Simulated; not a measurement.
Results of a calculation; reference values are marked as such.
These are the eigenvalues of the occupied orbitals of an atom or ion with whole-number occupations (eV). Level of theory: Dirac Kohn-Sham, PBE, spin-unpolarised, spherical densities, point nucleus (a radial shooting solver on a logarithmic mesh with Libxc functionals).

1s1/2: -114404.9
2s1/2: -22580.67
2p1/2: -21819.49
2p3/2: -18190.72
3s1/2: -6856.000
3p1/2: -6514.166
3p3/2: -5672.274
3d3/2: -5135.184
3d5/2: -4963.207
4s1/2: -2788.177
4p1/2: -2634.935
4p3/2: -2389.058
4d3/2: -2148.073
4d5/2: -2099.721
4f5/2: -1798.345
4f7/2: -1784.300

Which element is it, and in what charge state? The configuration may be excited. Open shells, if any, are shared by 2j + 1.

Answer. Z = 91, protactinium, charge +40: Pa40+ in [Kr] 4d10 4f5. The list shows which subshells hold electrons but not how many an open one holds; the 1s level, -4204.3 hartree, gives Z - s = 91.7 by -(Z - s)^2/2, which with screening and relativity narrows Z to a few neighbours, and the depths of the outer levels then fix element, charge and occupations together.

Cost: the calculation behind this took 0.14 s of wall time on one thread (processor not recorded).
